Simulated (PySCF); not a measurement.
Species: Ga(NHMe2)2H3, C4H17GaN2.
SMILES: `[H][Ga]([H])([H])(<-[NH](C)C)<-[NH](C)C`

Level of theory: PySCF, TDDFT B3LYP/def2-SVPD, vertical, gas phase, core orbitals frozen in the response. Isolated species at its PBE0-D3(BJ)/def2-SVP geometry, gas phase. The B3LYP/def2-SVPD calculation is non-relativistic and has no spin–orbit coupling, an omission that weighs most on gallium.

Broadening: Gaussians 0.25 eV wide at half height, area fixed by f = 4.319×10⁻⁹ ∫ε dν̃. The width is an assumption, not a result. The curve ends short of the highest state used, and states not computed would add to its high-energy end.

| E (eV) | ε (L mol⁻¹ cm⁻¹) |
| --- | --- |
| 5.46 | 1 |
| 5.49 | 2 |
| 5.52 | 5 |
| 5.54 | 8 |
| 5.57 | 17 |
| 5.60 | 34 |
| 5.63 | 60 |
| 5.66 | 100 |
| 5.69 | 154 |
| 5.72 | 222 |
| 5.74 | 274 |
| 5.77 | 362 |
| 5.80 | 465 |
| 5.83 | 599 |
| 5.86 | 799 |
| 5.89 | 1118 |
| 5.92 | 1623 |
| 5.94 | 2098 |
| 5.97 | 3061 |
| 6.00 | 4344 |
| 6.03 | 5915 |
| 6.06 | 7659 |
| 6.09 | 9379 |
| 6.12 | 10819 |
| 6.14 | 11493 |
| 6.17 | 11917 |
| 6.20 | 11552 |
| 6.23 | 10449 |
| 6.26 | 8805 |
| 6.29 | 6909 |
| 6.32 | 5051 |
| 6.34 | 3946 |
| 6.37 | 2584 |
| 6.40 | 1605 |
| 6.43 | 967 |
| 6.46 | 588 |
| 6.49 | 390 |
| 6.52 | 316 |
| 6.54 | 326 |
| 6.57 | 445 |
| 6.60 | 737 |
| 6.63 | 1285 |
| 6.66 | 2179 |
| 6.69 | 3478 |

(1) Locate the maxima and give the states behind the curve.

(2) On this curve, what absorbance would a 10⁻⁵ mol/L sample give at 193 nm over a 1 cm path?

(3) Coming from long wavelengths, where does ε first pass 100 L mol⁻¹ cm⁻¹?

Results:

(1) 201 nm (6.17 eV), ε about 12000, made up of S2 (12%), S3 (44%) and S4 (44%) (ε in L mol⁻¹ cm⁻¹; maxima over ε = 5, shares over 10%). At its high-energy end, 6.69 eV, the curve is still rising (ε about 3500, from S7). The states used: S1 5.83 eV (f 0.0035); S2 6.07 eV (f 0.021); S3 6.17 eV (f 0.048); S4 6.20 eV (f 0.051); S5 6.45 eV (f 0.0009); S6 6.50 eV (f 0.0006); S7 6.85 eV (f 0.101); S8 6.87 eV (f 0.0058); S9 7.12 eV (f 0.0008); S10 7.16 eV (f 0.0047); S11 7.18 eV (f 0.087); S12 7.19 eV (f 0.0002); S13 7.22 eV (f 0.022); S14 7.26 eV (f 0.0080); S15 7.29 eV (f 0.0001).

(2) 193 nm is 6.424 eV, where ε is about 1100 L mol⁻¹ cm⁻¹, so A = ε c l ≈ 0.011 (Beer–Lambert, with the gas-phase spectrum and the assumed width).

(3) At about 219 nm (5.66 eV), 0.17 eV below S1.

Cost: the TDDFT B3LYP/def2-SVPD run behind this (24 atoms in its input) took 64 s of wall time on 2 threads of Intel Xeon Platinum 8488C, with a peak memory of 1.9 GiB. The host was shared, so the time is rough.
